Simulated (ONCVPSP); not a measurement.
PBE ONCV dataset for Eu (Z = 63), scalar-relativistic all-electron reference.

Input for ONCVPSP 4.0.1:

```
# ATOM AND REFERENCE CONFIGURATION
# atsym  z   nc   nv     iexc    psfile
  Eu 63.00    9    5        4      upf
#
#   n    l    f
    1    0    2.00
    2    0    2.00
    2    1    6.00
    3    0    2.00
    3    1    6.00
    3    2   10.00
    4    0    2.00
    4    1    6.00
    4    2   10.00
    4    3    6.50
    5    0    2.00
    5    1    6.00
    5    2    0.50
    6    0    2.00
#
# PSEUDOPOTENTIAL AND OPTIMIZATION
# lmax
    3
#
#   l,   rc,      ep,       ncon, nbas, qcut
    0    1.80    0.00    5   10    5.30
    1    2.05    0.00    4    7    6.20
    2    3.90    0.00    5   10    4.10
    3    1.35    0.00    4    8   11.40
#
# LOCAL POTENTIAL
# lloc, lpopt,  rc(5),   dvloc0
    4    3    1.20    0.00
#
# VANDERBILT-KLEINMAN-BYLANDER PROJECTORs
# l, nproj, debl
    0    3    3.60
    1    2    1.90
    2    1    2.50
    3    2    0.90
#
# MODEL CORE CHARGE
# icmod, fcfact, rcfact
    0    0.00    0.00
#
# LOG DERIVATIVE ANALYSIS
# epsh1, epsh2, depsh
   -3.00    5.00    0.02
#
# OUTPUT GRID
# rlmax, drl
    6.00    0.01
#
# TEST CONFIGURATIONS
# ncnf
    4
# nvcnf
#   n    l    f
    5
    4    3    7.00
    5    0    2.00
    5    1    6.00
    5    2    0.00
    6    0    2.00
#
    5
    4    3    7.00
    5    0    2.00
    5    1    6.00
    5    2    0.00
    6    0    1.00
#
    5
    4    3    7.00
    5    0    2.00
    5    1    6.00
    5    2    0.00
    6    0    0.00
#
    5
    4    3    6.00
    5    0    2.00
    5    1    6.00
    5    2    0.00
    6    0    2.00
#
```

Command:

```bash
oncvpsp.x < Eu.dat > Eu.out
```

Output (shortened: citation, most of the input echo, consistency checks and plot data are left out):

```
[... start of the log left out ...]

   3   2       -0.077402       -0.077216     29.05

   4   3       -0.199202       -0.197078    211.84

 Testing for highly-localized positive-energy ghosts
       l    <radius>/rc     E Basis Diag.   E Cutoff

       0        0.217865        6.920604    171.53  WARNING - GHOST(+)

Test configuration 0

   n   l     f        eae           eps        diff
   1   0  2.0000-1777.72777189
   2   0  2.0000 -292.02390322
   2   1  6.0000 -260.17636455
   3   0  2.0000  -64.36713709
   3   1  6.0000  -54.45778585
   3   2 10.0000  -41.21646734
   4   0  2.0000  -12.87790835
   4   1  6.0000   -9.61649459
   4   2 10.0000   -5.07374813
   4   3  6.5000   -0.19920493   -0.19920175    3.18D-06
   5   0  2.0000   -1.70687125   -1.70687369   -2.44D-06
   5   1  6.0000   -0.92683676   -0.92683912   -2.36D-06
   5   2  0.5000   -0.07740202   -0.07740207   -5.50D-08
   6   0  2.0000   -0.14219429   -0.14219192    2.37D-06

    Total energies and differences
      AE_ref= -1.08440219D+04  AE_tst= -1.08440219D+04  dif=  0.00D+00
      PS_ref= -9.24348671D+01  PS_tst= -9.24348671D+01  dif=  1.15D-11
      PSP excitation error= -1.15D-11

Test configuration 1

sratom123: lschfb convergence ERROR n,l,iter=   4   3   4
```

The run stopped because the all-electron bound-state solver failed for one shell.

The run took about 2.8 s on one core of a shared server CPU.
